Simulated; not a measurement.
Exchange energies: the exact (Fock) value of the Kohn-Sham orbitals and density-functional approximations, in hartree. Species: In3+ [Kr] 4d10; No2+ [Rn] 5f14; Gd3+ [Xe] 4f7; As [Ar] 3d10 4s2 4p3. All-electron calculation, non-relativistic Kohn-Sham, PBE, spin-polarised, spherical densities, point nucleus. Program: a radial shooting solver on a logarithmic mesh with Libxc functionals. Every spin shell is full or empty, so the densities are truly spherical. Functionals are evaluated on that one density, not self-consistently.

functional,In3+,No2+,Gd3+,As
exact,-153.158,-511.509,-235.773,-81.3857
LDA,-145.59,-494.31,-225.84,-76.817
PBE,-152.44,-510.00,-235.11,-81.149
PBEsol,-149.61,-503.38,-231.24,-79.368
revPBE,-152.67,-510.36,-235.37,-81.312
RPBE,-152.76,-510.49,-235.47,-81.374
PW91,-153.08,-511.87,-236.07,-81.503
OPTX,-155.00,-522.86,-239.71,-82.131
B86b,-153.09,-511.58,-236.01,-81.549
TPSS,-152.69,-509.21,-235.14,-81.428
revTPSS,-151.72,-507.16,-233.83,-80.841
r2SCAN,-152.99,-510.45,-235.61,-81.445
TASK,-149.74,-503.23,-231.12,-79.401
MVS,-153.27,-511.79,-236.09,-81.478

Timing: 4 timed runs behind this needed 0.21 to 0.36 s of wall time each, on one thread (processor not recorded).
